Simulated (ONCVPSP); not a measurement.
**Building the ONCV potential for Np (Z = 93) (PBE, scalar-relativistic).**

neptunium, optimised norm-conserving Vanderbilt (ONCV), made with ONCVPSP 4.0.1 (PBE, scalar-relativistic). Core [Xe] 4f14 5d10, reference 5f4 6s2 6p6 6d1 7s1 (charge +1). Waves: 6s+7s: rc 2.75 bohr, ncon 3, nbas 8, qcut 5.3 1/bohr, 2 projectors; 6p: rc 2.15 bohr, ncon 4, nbas 7, qcut 5.9 1/bohr, 2 projectors, debl 1.3 Ha; 6d: rc 3.60 bohr, ncon 4, nbas 8, qcut 4.7 1/bohr, 2 projectors, debl 0.35 Ha; 5f: rc 1.20 bohr, ncon 3, nbas 6, qcut 8.2 1/bohr, 2 projectors, debl 1.1 Ha. Local part: polynomial inside 0.75 bohr (lpopt 2, dvloc0 0 Ha). Core correction: Teter function fitted to the true core (icmod 2), fcfact 0.4.

Poles of the logarithmic derivatives, all-electron (AE) and pseudo (PS). Narrow ghost or core levels that the grid stepped over were put in at their known energies. s: poles at -2.0, 1.4 (AE) and -2.0, 1.4, 3.0 (PS) Ha. p: poles at -0.3 (AE) and -0.3 (PS) Ha. d: poles at -0.1, 1.7, 4.6 (AE) and -2.2, -0.1, 1.7, 4.3 (PS) Ha. f: poles at 2.9 (AE) and 2.9 (PS) Ha. Test radii: s 2.79, p 2.19, d 3.66, f 1.22 bohr.

- Ghost test: ghosts flagged at negative energy: s at -312.9 eV, p at -183.9 eV, d at -58.8 eV; GHOST(+) flags only above 600 eV; a true bound ghost makes a file unfit for plane-wave use
- Largest excitation error: -15 meV (all-electron minus pseudo) for 5f4 6s2 6p6 6d0 7s0, out of 4 test configurations
- rms error of d²Exc/dni dnj: 5.49 mHa without and 1.40 mHa with the model core

The ONCVPSP run behind this needed 7.6 s on one thread (processor not recorded).
